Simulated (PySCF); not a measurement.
**A series of derivatives of [GaH3-][n+]1ccccc1**

Parent skeleton `[GaH3-:1][n+:2]1[cH:3][cH:4][cH:5][cH:6][cH:7]1`; one hydrogen on atom 3 is replaced by X. Hydrogens on one atom are averaged.

Computational details: NMR shieldings at PBE0/pcSseg-1/GIAO, PBE0-D3(BJ)/def2-SVP geometry, in PySCF (no solvent, relativity neglected, single conformer, equivalent nuclei averaged).

δ = σ(ref) − σ, references computed at the same level: GaH4- for ⁷¹Ga (σref 1710.18); ¹⁵N (σref 265.67) vs NH3; ¹³C (σref 184.41), ¹H (σref 31.27) vs TMS.

(1) Give δ (ppm) for X = OSiH3, CHF2, CH2F.

(2) Which position responds most, and to which substituents?

Results:

(1) 
```
    X                     SMILES    Ga1     N2     C3     C4     C5     C6     C7  H(Ga1)  H(C4)
OSiH3  [SiH3]Oc1cccc[n+]1[GaH3-]  207.3  277.7  166.1  113.7  148.7  121.7  156.5    4.62   6.57
 CHF2    FC(F)c1cccc[n+]1[GaH3-]  251.4  303.8  158.4  129.6  145.6  130.9  160.1    4.93   7.39
 CH2F       FCc1cccc[n+]1[GaH3-]  206.3  288.8  166.4  125.7  146.1  127.5  156.2    4.56   7.88
```

(2) Ga1: from 206.3 ppm with CH2F to 251.4 ppm with CHF2.

Experimental scales use liquid or dissolved standards, which lie at an offset from isolated NH3 (liquid NH3: subtract about 20 ppm). Unscaled 15N shifts of sp2 nitrogen often come out too high even then, by a few to some tens of ppm.

Timing: 3 timed runs behind this (PBE0/pcSseg-1 NMR shielding; inputs of 18 to 19 atoms) took 58 to 84 s of wall time each, on one thread of various Arm Neoverse processors. The hosts were shared with other jobs.
